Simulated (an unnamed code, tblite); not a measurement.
Cost and result up the ladder for CdMe(OMe) (C₂H₆CdO) (10 atoms). Total charge 0; singlet. Geometry: PBE0-D4/def2-SVP.

```tsv
atom	x (Å)	y (Å)	z (Å)
Cd1	-0.1568	0.6111	-0.1641
C2	-0.8057	2.3725	0.7501
H3	-0.2559	2.5379	1.6877
H4	-1.8797	2.3120	0.9770
H5	-0.6329	3.2315	0.0853
O6	0.4493	-0.9793	-1.1660
C7	0.7481	-2.2276	-0.6471
H8	1.6062	-2.2298	0.0599
H9	1.0263	-2.9169	-1.4689
H10	-0.0988	-2.7115	-0.1137
```

The unnamed code on 4 threads of Intel Xeon on a shared host; xTB runs through tblite. Times are rough, summed over both states, and most runs start from the orbitals of an earlier one. PBE0-D4/def2-TZVP serves as the yardstick here, not as an exact answer. The other state is a doublet.

In the def2 sets Cd takes a core potential; there is no spin–orbit coupling. The xTB rows come from tblite.

Raw xTB energies of ions are shifted by several eV.

| level | functions | wall time | vertical IE (eV) | difference from PBE0-D4/def2-TZVP (eV) |
| --- | --- | --- | --- | --- |
| GFN2-xTB | 22 | – | 12.88 | 4.01 |
| GFN1-xTB | 28 | – | 13.44 | 4.57 |
| PBE-D4/def2-TZVP | 169 | 9.1 s | 8.80 | -0.07 |
| PBE0-D4/def2-TZVP (with forces) | 169 | 17 s | 8.87 | 0.00 |
| r2SCAN-D4/def2-TZVP | 169 | 18 s | 8.80 | -0.08 |
